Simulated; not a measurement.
Results of a calculation; reference values are marked as such.
All-electron atom: the erbium ion Er2+ in [Xe] 4f12.

Code: a radial shooting solver on a logarithmic mesh with Libxc functionals. Model: Dirac Kohn-Sham, revPBE, spin-unpolarised, spherical densities, point nucleus; open shells fill j = l - 1/2 first.

Energy parts (hartree):
total: -13099.4011
kinetic: 14461.6829
electron-nucleus: -32381.0443
Hartree: 5099.2814
exchange-correlation: -279.3210

Orbitals (lengths in bohr, moments of r in powers of bohr; <r^-3> diverges for s and p1/2):
orbital  occ.  eigenvalue (hartree)   <1/r>  <r^-3>
1s1/2       2             -2106.643   77.60       -
2s1/2       2             -354.1308   18.66       -
2p1/2       2             -337.2738   18.63       -
2p3/2       4             -303.5788   16.15   12190
3s1/2       2             -79.74352   6.828       -
3p1/2       2             -72.35797   6.742       -
3p3/2       4             -65.28035   6.110    2658
3d3/2       4             -52.67307   5.995   452.5
3d5/2       6             -51.12642   5.841   395.5
4s1/2       2             -16.14711   2.855       -
4p1/2       2             -13.19715   2.745       -
4p3/2       4             -11.60612   2.527   597.9
4d3/2       4              -6.75727   2.305   87.09
4d5/2       6              -6.46826   2.251   74.79
5s1/2       2              -2.43038   1.064       -
5p1/2       2              -1.63620  0.9329       -
5p3/2       4              -1.43829  0.8568   72.78
4f5/2       6              -0.65729   1.662   10.88
4f7/2       6              -0.61745   1.633   10.36
6s1/2       0              -0.54643  0.3775       -
5d3/2       0              -0.50012  0.5303   4.015
5d5/2       0              -0.48727  0.5156   3.360
6p1/2       0              -0.39918  0.3158       -
6p3/2       0              -0.37608  0.3004   8.870

The highest occupied level is 4f7/2 at -16.802 eV. For comparison, the ionisation energy in NIST's Atomic Spectra Database is 22.70 eV (semi-empirical). In exact Kohn-Sham theory the highest level is minus the ionisation energy, but local and semilocal functionals leave it too shallow, through self-interaction and a potential that decays too fast; potentials with the right tail come closer.

Beside tabulated values, note that spin-unpolarised runs miss the spin-polarisation part of the exchange energy of open shells.

Run time: the run behind this took 0.28 s of wall time on one thread (processor not recorded).
